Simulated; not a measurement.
Po6+, configuration [Xe] 4f14 5d9 6s1 (not the ground configuration).

Calculated with a radial shooting solver on a logarithmic mesh with Libxc functionals: scalar-relativistic Kohn-Sham, PBE, spin-polarised, spherical densities, finite nucleus; open shells are filled with parallel spins first (spin-orbit coupling, left out, can overturn this in heavy ions); Fermi nuclear charge, rms radius 5.5628 fm.

Energy parts (Ry):
total: -44353.1515
kinetic: 50450.7445
electron-nucleus: -110534.3238
Hartree: 16530.9358
exchange-correlation: -800.5080

Orbitals (lengths in bohr, moments of r in powers of bohr; <r^-3> diverges for s and p1/2):
orbital  occ.  eigenvalue (Ry)  <r^-3>
1s up       1        -6856.512       -
1s down     1        -6856.508       -
2s up       1        -1242.219       -
2s down     1        -1242.207       -
2p up       3        -1060.907   32570
2p down     3        -1060.897   32570
3s up       1        -305.7391       -
3s down     1        -305.7330       -
3p up       3        -254.0903    7626
3p down     3        -254.0837    7626
3d up       5        -202.9016   911.4
3d down     5        -202.8923   911.4
4s up       1        -75.38451       -
4s down     1        -75.37187       -
4p up       3        -58.45347    1902
4p down     3        -58.44108    1902
4d up       5        -39.31425   202.5
4d down     5        -39.29984   202.5
4f up       7        -18.30388   42.19
4f down     7        -18.28687   42.22
5s up       1        -18.13171       -
5s down     1        -18.07025       -
5p up       3        -13.27286   381.8
5p down     3        -13.19806   383.8
5d up       5         -7.77690   29.97
5d down     4         -7.67998   30.28
6s up       1         -5.91750       -
6s down     0         -5.79609       -

The highest occupied level is 6s up at -80.512 eV. The electron density at the nucleus is 3.488e+06 e/bohr^3 (large components only). The density falls to 0.001 e/bohr^3 at r = 2.94 bohr. Summed over all electrons, <r^2> = 30.32 bohr^2, which gives a Langevin (diamagnetic) susceptibility term of -24 x 10^-6 cm^3/mol. The spin density at the nucleus is 578.7 e/bohr^3 (1s 1.6, 2s -1.1, 3s 0.3, 4s 1.7, 5s -9.9, 6s 586.1).

Time and hardware: the run behind this took 0.23 s on one thread (processor not recorded).
